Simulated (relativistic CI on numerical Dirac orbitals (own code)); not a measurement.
**Level scheme of Sg XXXII**

Method of calculation: Dirac-Coulomb-Breit CI, orbitals from a KLI potential per configuration, a model potential for QED, unscaled Slater integrals (own radial code, finite nucleus).

Configuration list (outside the closed core [Kr] 4d10 4f14): 5s2 5p6 5d7, 5s2 5p6 5d6 5f, 5s2 5p5 5d8, 5s2 5p4 5d9, 5s2 5p6 5d6 6s, 5s2 5p6 5d6 5g, 5s 5p6 5d8, 5s2 5p6 5d6 6p, 5s2 5p6 5d5 5f 6s, 5s2 5p6 5d5 6s2, 5p6 5d9, 5s2 5p6 5d6 6d, 5s2 5p6 5d5 6p2, 5s 5p5 5d9, 5s2 5p6 5d6 7s, 5s 5p6 5d7 6s. Levels of other configurations are missing.

The lowest level is 5s2 5p6 5d7 4F_9/2, with 56 % of that term; Hund's rules for 5s2 5p6 5d7 give 4F with J = 9/2, in agreement.

| No. | Configuration | Term | J | E (eV) | % | Next component (%) | Landé g | jj configuration (%) |
| --- | --- | --- | --- | --- | --- | --- | --- | --- |
| 1 | 5s2 5p6 5d7 | 4F | 9/2 | 0.000 | 56 | 37 2G | 1.221 | 5d5/2^3 (99) |
| 2 | 5s2 5p6 5d7 | 2P | 3/2 | 3.204 | 49 | 28 2D | 1.214 | 5d5/2^3 (99) |
| 3 | 5s2 5p6 5d7 | 2D | 5/2 | 5.481 | 51 | 23 4P | 1.220 | 5d5/2^3 (98) |
| 4 | 5s2 5p6 5d7 | 4F | 7/2 | 25.387 | 84 | 15 2G | 1.182 | 5d3/2^3 5d5/2^4 (99) |
| 5 | 5s2 5p6 5d7 | 4F | 9/2 | 27.668 | 38 | 37 2H | 1.118 | 5d3/2^3 5d5/2^4 (99) |
| 6 | 5s2 5p6 5d7 | 4P | 3/2 | 27.969 | 37 | 31 2D | 1.041 | 5d3/2^3 5d5/2^4 (99) |
| 7 | 5s2 5p6 5d7 | 4P | 5/2 | 28.636 | 57 | 20 4F | 1.380 | 5d3/2^3 5d5/2^4 (99) |
| 8 | 5s2 5p6 5d7 | 4P | 1/2 | 28.980 | 50 | 50 2P | 1.669 | 5d3/2^3 5d5/2^4 (100) |
| 9 | 5s2 5p6 5d7 | 2H | 11/2 | 30.418 | 100 |  | 1.088 | 5d3/2^3 5d5/2^4 (100) |
| 10 | 5s2 5p6 5d7 | 2F | 7/2 | 31.958 | 58 | 39 2G | 1.042 | 5d3/2^3 5d5/2^4 (99) |
| 11 | 5s2 5p6 5d7 | 2F | 5/2 | 32.805 | 58 | 33 2D | 1.013 | 5d3/2^3 5d5/2^4 (98) |
| 12 | 5s2 5p6 5d7 | 2D | 3/2 | 38.013 | 89 | 6 2P | 0.814 | 5d3/2^3 5d5/2^4 (99) |
| 13 | 5s2 5p6 5d7 | 4F | 5/2 | 52.996 | 66 | 30 2D | 1.092 | 5d3/2^2 5d5/2^5 (99) |
| 14 | 5s2 5p6 5d7 | 4P | 3/2 | 53.993 | 37 | 35 4F | 1.144 | 5d3/2^2 5d5/2^5 (99) |
| 15 | 5s2 5p6 5d7 | 2P | 1/2 | 55.681 | 50 | 50 4P | 1.661 | 5d3/2^2 5d5/2^5 (100) |
| 16 | 5s2 5p6 5d7 | 2H | 9/2 | 56.142 | 57 | 37 2G | 1.006 | 5d3/2^2 5d5/2^5 (100) |
| 17 | 5s2 5p6 5d7 | 2G | 7/2 | 56.659 | 46 | 41 2F | 1.036 | 5d3/2^2 5d5/2^5 (98) |
| 18 | 5s2 5p6 5d7 | 2D | 5/2 | 63.532 | 67 | 22 2F | 1.165 | 5d3/2^2 5d5/2^5 (99) |
| 19 | 5s2 5p6 5d7 | 2D | 3/2 | 82.678 | 51 | 27 4F | 0.836 | 5d3/2 5d5/2^6 (99) |
| 20 | 5s2 5p5 5d8 | 4G° | 11/2 | 171.329 | 85 | 10 2H° | 1.249 | 5p3/2^3 5d5/2^4 (93) |
| 21 | 5s2 5p5 5d8 | 4F° | 9/2 | 172.023 | 36 | 22 2G° | 1.220 | 5p3/2^3 5d5/2^4 (62) |
| 22 | 5s2 5p5 5d8 | 2D° | 5/2 | 172.424 | 49 | 16 2F° | 1.185 | 5p3/2^3 5d5/2^4 (86) |
| 23 | 5s2 5p5 5d8 | 2P° | 1/2 | 173.803 | 36 | 21 2S° | 1.077 | 5p3/2^3 5d5/2^4 (67) |
| 24 | 5s2 5p6 5d6 5f | 2F° | 7/2 | 174.216 | 14 | 13 5s2 5p5 5d8 4D° | 1.219 | 5d5/2^2 5f5/2 (63) |
| 25 | 5s2 5p5 5d8 | 2F° | 7/2 | 174.439 | 47 | 37 4D° | 1.245 | 5p3/2^3 5d5/2^4 (90) |
| 26 | 5s2 5p6 5d6 5f | 4G° | 9/2 | 175.909 | 18 | 18 2H° | 1.090 | 5d5/2^2 5f5/2 (71) |
| 27 | 5s2 5p5 5d8 | 2P° | 3/2 | 176.503 | 15 | 13 5s2 5p6 5d6 5f 2P° | 1.227 | 5d5/2^2 5f5/2 (54) |
| 28 | 5s2 5p6 5d6 5f | 4H° | 11/2 | 176.525 | 22 | 19 4G° | 1.151 | 5d5/2^2 5f5/2 (88) |
| 29 | 5s2 5p6 5d6 5f | 4D° | 5/2 | 177.458 | 19 | 16 4F° | 1.245 | 5d5/2^2 5f5/2 (83) |
| 30 | 5s2 5p6 5d6 5f | 4D° | 3/2 | 178.250 | 24 | 15 4P° | 1.313 | 5d5/2^2 5f5/2 (95) |
| 31 | 5s2 5p6 5d6 5f | 4D° | 1/2 | 178.724 | 51 | 27 2P° | 0.497 | 5d5/2^2 5f5/2 (79) |
| 32 | 5s2 5p6 5d6 5f | 4F° | 5/2 | 178.884 | 19 | 17 2F° | 1.102 | 5d5/2^2 5f5/2 (90) |
| 33 | 5s2 5p6 5d6 5f | 4H° | 13/2 | 179.384 | 24 | 17 4I° | 1.139 | 5d5/2^2 5f5/2 (80) |
| 34 | 5s2 5p6 5d6 5f | 2G° | 9/2 | 181.037 | 21 | 20 2H° | 1.082 | 5d5/2^2 5f5/2 (92) |
| 35 | 5s2 5p6 5d6 5f | 2G° | 7/2 | 181.318 | 21 | 15 2F° | 1.071 | 5d5/2^2 5f5/2 (53) |
| 36 | 5s2 5p6 5d6 5f | 4F° | 7/2 | 182.089 | 21 | 14 4G° | 1.162 | 5d5/2^2 5f5/2 (63) |
| 37 | 5s2 5p6 5d6 5f | 2D° | 3/2 | 182.891 | 20 | 17 4F° | 1.072 | 5d5/2^2 5f7/2 (38) |
| 38 | 5s2 5p6 5d6 5f | 4H° | 13/2 | 184.104 | 34 | 26 2I° | 1.146 | 5d5/2^2 5f7/2 (78) |
| 39 | 5s2 5p5 5d8 | 2D° | 5/2 | 184.273 | 34 | 10 2F° | 1.157 | 5p3/2^3 5d5/2^4 (62) |
| 40 | 5s2 5p6 5d6 5f | 4I° | 15/2 | 185.037 | 42 | 30 6H° | 1.195 | 5d5/2^2 5f7/2 (98) |
| 41 | 5s2 5p5 5d8 | 2P° | 3/2 | 185.095 | 44 | 14 4D° | 1.208 | 5p3/2^3 5d5/2^4 (80) |
| 42 | 5s2 5p6 5d6 5f | 4F° | 7/2 | 186.062 | 20 | 18 4D° | 1.275 | 5d5/2^2 5f7/2 (60) |
| 43 | 5s2 5p6 5d6 5f | 2F° | 5/2 | 186.770 | 31 | 23 4G° | 0.943 | 5d5/2^2 5f5/2 (77) |
| 44 | 5s2 5p6 5d6 5f | 4G° | 11/2 | 187.632 | 38 | 20 2H° | 1.204 | 5d5/2^2 5f7/2 (94) |
| 45 | 5s2 5p6 5d6 5f | 4F° | 9/2 | 188.151 | 32 | 24 2G° | 1.202 | 5d5/2^2 5f7/2 (93) |
| 46 | 5s2 5p6 5d6 5f | 4F° | 9/2 | 189.085 | 19 | 18 2G° | 1.187 | 5d5/2^2 5f7/2 (61) |
| 47 | 5s2 5p6 5d6 5f | 4D° | 3/2 | 191.044 | 29 | 18 2D° | 1.202 | 5d5/2^2 5f7/2 (49) |
| 48 | 5s2 5p6 5d6 5f | 4G° | 11/2 | 191.368 | 16 | 16 2H° | 1.118 | 5d5/2^2 5f7/2 (57) |
| 49 | 5s2 5p6 5d6 5f | 4P° | 1/2 | 191.759 | 28 | 24 4D° | 1.335 | 5d5/2^2 5f7/2 (55) |
| 50 | 5s2 5p6 5d6 5f | 2F° | 5/2 | 193.072 | 20 | 17 4F° | 1.087 | 5d5/2^2 5f7/2 (56) |
| 51 | 5s2 5p6 5d6 5f | 2D° | 3/2 | 194.678 | 20 | 13 4P° | 1.327 | 5d5/2^2 5f7/2 (65) |
| 52 | 5s2 5p6 5d6 5f | 2F° | 7/2 | 195.554 | 28 | 22 4D° | 1.174 | 5d5/2^2 5f7/2 (89) |
| 53 | 5s2 5p6 5d6 5f | 2F° | 5/2 | 196.064 | 22 | 17 4G° | 1.053 | 5d5/2^2 5f7/2 (59) |
| 54 | 5s2 5p6 5d6 5f | 4F° | 7/2 | 196.662 | 20 | 15 4G° | 1.092 | 5d5/2^2 5f7/2 (56) |
| 55 | 5s2 5p5 5d8 | 4F° | 7/2 | 197.557 | 25 | 12 5s2 5p6 5d6 5f 6G° | 1.141 | 5p3/2^3 5d3/2^3 5d5/2^5 (51) |
| 56 | 5s2 5p5 5d8 | 4D° | 5/2 | 197.905 | 23 | 14 5s2 5p6 5d6 5f 4D° | 1.147 | 5d3/2^3 5d5/2^3 5f5/2 (44) |
| 57 | 5s2 5p5 5d8 | 4G° | 9/2 | 197.935 | 43 | 22 2G° | 1.147 | 5p3/2^3 5d3/2^3 5d5/2^5 (78) |
| 58 | 5s2 5p5 5d8 | 4D° | 3/2 | 198.859 | 24 | 21 2D° | 1.027 | 5p3/2^3 5d3/2^3 5d5/2^5 (51) |
| 59 | 5s2 5p5 5d8 | 2S° | 1/2 | 199.205 | 23 | 17 4D° | 1.374 | 5p3/2^3 5d3/2^3 5d5/2^5 (68) |
| 60 | 5s2 5p6 5d6 5f | 4G° | 7/2 | 199.276 | 17 | 16 6G° | 1.096 | 5d3/2^3 5d5/2^3 5f5/2 (51) |
| 61 | 5s2 5p6 5d6 5f | 6D° | 3/2 | 199.820 | 12 | 11 4P° | 1.268 | 5d3/2^3 5d5/2^3 5f5/2 (56) |
| 62 | 5s2 5p6 5d6 5f | 6G° | 9/2 | 199.978 | 21 | 19 4I° | 1.057 | 5d3/2^3 5d5/2^3 5f5/2 (82) |
| 63 | 5s2 5p6 5d6 5f | 6D° | 1/2 | 200.427 | 46 | 20 4P° | 2.258 | 5d3/2^3 5d5/2^3 5f5/2 (85) |
| 64 | 5s2 5p6 5d6 5f | 4H° | 7/2 | 200.950 | 18 | 12 4F° | 1.099 | 5d3/2^3 5d5/2^3 5f5/2 (73) |
| 65 | 5s2 5p5 5d8 | 4P° | 5/2 | 201.123 | 23 | 13 2F° | 1.230 | 5p3/2^3 5d3/2^3 5d5/2^5 (54) |
| 66 | 5s2 5p6 5d6 5f | 4I° | 11/2 | 201.210 | 33 | 19 4H° | 1.065 | 5d3/2^3 5d5/2^3 5f5/2 (91) |
| 67 | 5s2 5p6 5d6 5f | 4F° | 9/2 | 201.801 | 22 | 16 2G° | 1.138 | 5d3/2^3 5d5/2^3 5f5/2 (89) |
| 68 | 5s2 5p6 5d6 5f | 4D° | 3/2 | 202.072 | 14 | 14 6G° | 1.156 | 5d3/2^3 5d5/2^3 5f5/2 (62) |
| 69 | 5s2 5p5 5d8 | 4D° | 5/2 | 202.214 | 17 | 16 5s2 5p6 5d6 5f 2D° | 1.245 | 5d3/2^3 5d5/2^3 5f5/2 (45) |
| 70 | 5s2 5p5 5d8 | 2G° | 7/2 | 202.298 | 21 | 15 2F° | 1.111 | 5p3/2^3 5d3/2^3 5d5/2^5 (48) |

Energies count from the lowest computed level; ° marks odd parity. Filled j subshells are mostly left out of the jj labels.

The mean weight of the leading LS term, summed over parents, in these 70 levels is 36 %, and that of the leading jj configuration (from the same eigenvectors) 78 %, so jj coupling describes them better and the LS labels are nominal.

At this charge energies of transitions that change n are usually good to better than 1 %, and those within a shell (Δn = 0) to a few per cent. Terms inside the open d or f shell come out 10 to 20 % too wide with unscaled integrals.

LS names give the leading component of a level, which can be under half, so a name can repeat, a term be missing and a line seem to break the LS rules.

Cost: the run behind this took 3.3 s on one thread (processor not recorded).
